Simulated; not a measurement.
The numbers below are computed, except where a source is named.
Am VII, 89 electrons, occupied as [Rn] 5f3.

Level of theory: scalar-relativistic Kohn-Sham, PBE, spin-polarised, spherical densities, point nucleus; open shells are filled with parallel spins first (spin-orbit coupling, left out, can overturn this in heavy ions) (a radial shooting solver on a logarithmic mesh with Libxc functionals).

Energy parts (hartree):
part                       energy
total                 -30383.1128
kinetic                36315.7799
electron-nucleus      -77182.4772
Hartree                10980.9794
exchange-correlation    -497.3949

Orbitals (lengths in bohr, moments of r in powers of bohr; <r^-3> diverges for s and p1/2; r(max) is where P^2 peaks; r(90%) holds 90 % of the orbital's charge):
| orbital | occ. | eigenvalue (hartree) | <r> | r(max) | r(90%) | <r^-3> |
|---|---|---|---|---|---|---|
| 1s down | 1 | -4621.012 | 0.01299 | 0.007640 | 0.0241 | - |
| 1s up | 1 | -4621.012 | 0.01299 | 0.007640 | 0.0241 | - |
| 2s up | 1 | -877.2055 | 0.05451 | 0.04588 | 0.0853 | - |
| 2s down | 1 | -877.2052 | 0.05451 | 0.04588 | 0.0853 | - |
| 2p up | 3 | -719.9896 | 0.05132 | 0.03962 | 0.0840 | 54570 |
| 2p down | 3 | -719.9892 | 0.05132 | 0.03962 | 0.0840 | 54570 |
| 3s up | 1 | -226.0789 | 0.1408 | 0.1302 | 0.207 | - |
| 3s down | 1 | -226.0635 | 0.1408 | 0.1302 | 0.207 | - |
| 3p up | 3 | -182.8128 | 0.1459 | 0.1339 | 0.218 | 13410 |
| 3p down | 3 | -182.7966 | 0.1459 | 0.1339 | 0.218 | 13410 |
| 3d up | 5 | -147.3290 | 0.1329 | 0.1096 | 0.206 | 1444 |
| 3d down | 5 | -147.3164 | 0.1329 | 0.1096 | 0.206 | 1444 |
| 4s up | 1 | -60.95721 | 0.3037 | 0.2893 | 0.434 | - |
| 4s down | 1 | -60.94740 | 0.3038 | 0.2894 | 0.434 | - |
| 4p up | 3 | -46.85110 | 0.3288 | 0.3110 | 0.474 | 3588 |
| 4p down | 3 | -46.84301 | 0.3288 | 0.3110 | 0.474 | 3587 |
| 4d up | 5 | -33.36553 | 0.3405 | 0.3137 | 0.503 | 354.5 |
| 4d down | 5 | -33.35651 | 0.3405 | 0.3138 | 0.503 | 354.5 |
| 4f up | 7 | -19.31384 | 0.3336 | 0.2707 | 0.515 | 80.41 |
| 4f down | 7 | -19.29916 | 0.3336 | 0.2708 | 0.515 | 80.40 |
| 5s up | 1 | -16.07394 | 0.6246 | 0.5960 | 0.880 | - |
| 5s down | 1 | -16.02417 | 0.6237 | 0.5955 | 0.878 | - |
| 5p up | 3 | -11.63043 | 0.7034 | 0.6637 | 0.998 | 887.7 |
| 5p down | 3 | -11.56549 | 0.7021 | 0.6628 | 0.996 | 892.9 |
| 5d up | 5 | -7.11837 | 0.8123 | 0.7434 | 1.18 | 73.79 |
| 5d down | 5 | -7.04068 | 0.8111 | 0.7419 | 1.17 | 74.27 |
| 6s up | 1 | -4.59663 | 1.304 | 1.227 | 1.83 | - |
| 6s down | 1 | -4.52778 | 1.310 | 1.230 | 1.84 | - |
| 6p up | 3 | -3.37971 | 1.538 | 1.433 | 2.17 | 184.2 |
| 6p down | 3 | -3.32918 | 1.549 | 1.440 | 2.18 | 179.5 |
| 5f up | 3 | -2.92295 | 1.095 | 0.9113 | 1.67 | 9.825 |
| 5f down | 0 | -2.84406 | 1.103 | 0.9100 | 1.69 | 9.768 |

The highest occupied level is 5f up at -79.538 eV. Spin moment in Bohr magnetons: 3. The density falls to 0.001 e/bohr^3 at r = 3.09 bohr. Summed over all electrons, <r^2> = 40.06 bohr^2, which gives a Langevin (diamagnetic) susceptibility term of -31.7 x 10^-6 cm^3/mol.

The calculation behind this took 0.38 s of wall time on one thread (processor not recorded).
